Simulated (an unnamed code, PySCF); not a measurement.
This PySCF input computes a PBE0/def2-TZVPD energy:

```python
from pyscf import gto, scf, dft

mol = gto.M(
    atom='''
    Si    0.38509146   -0.15648710   -0.08466370
    C    -0.68619695   -0.04999274   -1.63617877
    N    -0.54979330   -1.06138501    1.06062225
    N     0.70051244    1.35561558    0.67733499
    H    -1.64998828    0.40585130   -1.38912466
    H    -0.86362782   -1.03844861   -2.06547680
    H    -0.20040031    0.56409111   -2.39543449
    H    -1.13906250   -1.81531036    0.74071685
    H    -0.16688683   -1.26908123    1.97060042
    H     0.14947960    1.69920740    1.44914436
    H     1.54135322    1.88485230    0.52623795
    ''',
    basis='def2-tzvpd',
    charge=0,
    spin=1,
    verbose=4,
)

mf = dft.UKS(mol, xc='pbe0').density_fit(auxbasis='def2-universal-jkfit')
mf.grids.level = 3
mf.conv_tol = 1e-9
mf.max_cycle = 100
mf.max_memory = 1500
mf.kernel()
if not mf.converged:
    mf = mf.newton()
    mf.kernel(mf.make_rdm1())
for _ in range(2):
    mo, _, stable, _ = mf.stability(return_status=True)
    if stable:
        break
    mf.kernel(mf.make_rdm1(mo, mf.mo_occ))
mf.analyze()
```

Question: Write an input for the same energy in the unnamed code and say what it gives.

Answer: 
Unnamed-code input:
```yaml
crystal:
  periodic: [false, false, false]
  atoms:
    - {symbol: Si, position_ang: [0.38509146, -0.15648710, -0.08466370]}
    - {symbol: C, position_ang: [-0.68619695, -0.04999274, -1.63617877]}
    - {symbol: N, position_ang: [-0.54979330, -1.06138501, 1.06062225]}
    - {symbol: N, position_ang: [0.70051244, 1.35561558, 0.67733499]}
    - {symbol: H, position_ang: [-1.64998828, 0.40585130, -1.38912466]}
    - {symbol: H, position_ang: [-0.86362782, -1.03844861, -2.06547680]}
    - {symbol: H, position_ang: [-0.20040031, 0.56409111, -2.39543449]}
    - {symbol: H, position_ang: [-1.13906250, -1.81531036, 0.74071685]}
    - {symbol: H, position_ang: [-0.16688683, -1.26908123, 1.97060042]}
    - {symbol: H, position_ang: [0.14947960, 1.69920740, 1.44914436]}
    - {symbol: H, position_ang: [1.54135322, 1.88485230, 0.52623795]}
basis:
  gaussian:
    orbitals: def2-TZVPD
hamiltonian:
  xc: {name: PBE0}
magnetization: {spin_polarized: true, initial_magnetization: 1}
output: {forces: true}
```
It gives -441.11512 Eh, and PySCF -441.11520 Eh, a difference of 0.08 mEh, from the treatment of integrals and grids.

It need not be the lowest isomer of its formula.
